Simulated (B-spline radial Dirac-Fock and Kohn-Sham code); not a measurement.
## Magnetic form factor of the 5d shell of Pu¹⁸⁺

System: Pu¹⁸⁺, [Xe] 4f14 5d8.

The run's input, task.json:

```json
{"items": [{
  "Z": 94,
  "q": 18,
  "cfg": [[1, 0, 2], [2, 0, 2], [2, 1, 6], [3, 0, 2], [3, 1, 6], [3, 2, 10], [4, 0, 2], [4, 1, 6], [4, 2, 10], [4, 3, 14], [5, 0, 2], [5, 1, 6], [5, 2, 8]],
  "A": 244,
  "rrms": 5.8948,
  "do": ["scatter"],
  "s": [0.0, 0.05, 0.1, 0.15, 0.2, 0.25, 0.3, 0.35, 0.4, 0.45, 0.5, 0.6, 0.7, 0.8, 0.9, 1.0, 1.1, 1.2, 1.4, 1.6, 1.8, 2.0, 2.5, 3.0, 3.5, 4.0, 5.0, 6.0],
  "pz": [0, 0.1, 0.2, 0.3, 0.4, 0.5, 0.6, 0.8, 1.0, 1.2, 1.4, 1.6, 1.8, 2.0, 2.5, 3.0, 4.0, 5.0, 7.0, 10.0, 15.0, 20.0, 30.0, 40.0, 60.0, 100.0],
  "hv_scatter": [2000, 8047.8, 10000, 20000, 50000, 200000, 500000, 1000000]
}]}
```

Launch: `python xray_run.py task.json out`

The computed values come from an atomic code on a B-spline grid: relativistic Hartree-Fock (Dirac-Fock) wave functions, averaged over the configuration. ⟨j_K⟩ is the integral of the 5d radial density with the spherical Bessel function j_K(4πsr), s = sin θ/λ.

| s (Å⁻¹) | ⟨j0⟩ | ⟨j2⟩ | ⟨j4⟩ |
| --- | --- | --- | --- |
| 0 | 1.0000 | 0.0000 | 0.0000 |
| 0.05 | 0.9875 | 0.0050 | 0.0000 |
| 0.1 | 0.9508 | 0.0195 | 0.0001 |
| 0.15 | 0.8922 | 0.0422 | 0.0007 |
| 0.2 | 0.8152 | 0.0712 | 0.0020 |
| 0.25 | 0.7244 | 0.1039 | 0.0045 |
| 0.3 | 0.6249 | 0.1376 | 0.0088 |
| 0.35 | 0.5218 | 0.1697 | 0.0150 |
| 0.4 | 0.4201 | 0.1978 | 0.0234 |
| 0.45 | 0.3239 | 0.2201 | 0.0338 |
| 0.5 | 0.2366 | 0.2352 | 0.0459 |
| 0.6 | 0.0976 | 0.2423 | 0.0731 |
| 0.7 | 0.0106 | 0.2211 | 0.0999 |
| 0.8 | -0.0295 | 0.1802 | 0.1208 |
| 0.9 | -0.0352 | 0.1307 | 0.1321 |
| 1 | -0.0208 | 0.0826 | 0.1325 |
| 1.1 | 0.0015 | 0.0426 | 0.1231 |
| 1.2 | 0.0230 | 0.0139 | 0.1064 |
| 1.4 | 0.0478 | -0.0104 | 0.0639 |
| 1.6 | 0.0468 | -0.0055 | 0.0267 |

Radial moments of the shell: ⟨r²⟩ = 0.6822, ⟨r⁴⟩ = 0.6590, ⟨r⁶⟩ = 0.8354 in powers of bohr.
